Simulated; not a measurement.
Values are calculated unless marked as measured or tabulated.
Removal energies from the neptunium ion Np6+, [Rn] 5f(5/2: 1, 7/2: 0), by Delta-SCF beside the eigenvalue of the level emptied. Level of theory: Dirac Kohn-Sham, BLYP, spin-unpolarised, spherical densities, finite nucleus; Fermi nuclear charge, rms radius of each element as measured or else 0.836 A^(1/3) + 0.57 fm (a radial shooting solver on a logarithmic mesh with Libxc functionals). Sub-shells are occupied by j as written (lower j first in brackets).

\begin{tabular}{lrrr}
removed from & final configuration & Delta-SCF (eV) & -eigenvalue (eV) \\ \hline
5f5/2 & [Rn] & 83.013 & 74.129 \\
6p3/2 & [Hg] 5f(5/2: 1, 7/2: 0) 6p(1/2: 2, 3/2: 3) & 91.010 & 84.324 \\
6p1/2 & [Hg] 5f(5/2: 1, 7/2: 0) 6p(1/2: 1, 3/2: 4) & 103.99 & 96.677 \\
6s1/2 & [Xe] 4f14 5d10 5f(5/2: 1, 7/2: 0) 6s1 6p6 & 124.77 & 116.97 \\
\end{tabular}

Run times: 5 timed runs behind this took 0.22 to 0.26 s of wall time each (median 0.24 s), on one thread (processor not recorded).
